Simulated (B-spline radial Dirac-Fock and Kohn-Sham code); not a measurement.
**Auger decay of the 1s hole in Es**

System: the Es atom in the configuration 1s2 2s2 2p6 3s2 3p6 3d10 4s2 4p6 4d10 4f14 5s2 5p6 5d10 5f9 6s2 6p6 6d2 7s2 (not the ground configuration).

The run's input, task.json:

```json
{"items": [{
  "Z": 99,
  "q": 0,
  "cfg": [[1, 0, 2], [2, 0, 2], [2, 1, 6], [3, 0, 2], [3, 1, 6], [3, 2, 10], [4, 0, 2], [4, 1, 6], [4, 2, 10], [4, 3, 14], [5, 0, 2], [5, 1, 6], [5, 2, 10], [5, 3, 9], [6, 0, 2], [6, 1, 6], [6, 2, 2], [7, 0, 2]],
  "A": 252,
  "rrms": 5.8505,
  "do": ["binding", "quiet", "decay"],
  "holes": ["K", "L1", "L2", "L3", "M1", "M2", "M3", "M4", "M5", "N1", "N2", "N3", "N4", "N5", "N6", "N7"]
}]}
```

Command: `python xray_run.py task.json out`

Model: independent-particle radiative and Coulomb Auger rates from relativistic LDA hole-state orbitals, with Dirac-Fock energies. Program: a radial B-spline solver. Kinetic energies are configuration averages from the vacuum level; the two-hole energies are estimated from single-hole states. The rates lack the Breit term, which in heavy atoms raises K-L1L1 and K-L1L2.

```
transition  kinetic energy (eV)  width (meV)  share (%)
    K-L1L1              84435.7          259       10.9
    K-L1L2              85364.9          437       18.5
    K-L2L2              86175.3         23.1        1.0
    K-L1L3              90900.0          186        7.9
    K-L2L3              91755.7          395       16.7
    K-L3L3              97279.3          112        4.8
    K-L1M1             104460.9          108        4.5
    K-L1M2             104860.7          104        4.4
    K-L2M1             105373.9         72.7        3.1
    K-L1M3             106183.0         47.7        2.0
    K-L2M3             107102.2         85.6        3.6
    K-L1N1             109636.5         29.3        1.2
    K-L1N2             109827.3         28.3        1.2
    K-L3M1             110863.9         29.5        1.2
    K-L3M2             111270.2         71.0        3.0
    K-L3M3             112596.2         48.8        2.1
```

The listed channels hold 86 % of the non-radiative rate. Summed by principal shells, of 2.36 eV in all: KLL 59.8 %, KLM 26.1 %, KLN 7.0 %, KMM 2.7 %, KLO 1.8 %, KMN 1.5 %.

Values without a named source are computed, but for edge energies of neutral atoms, which are taken from tables.
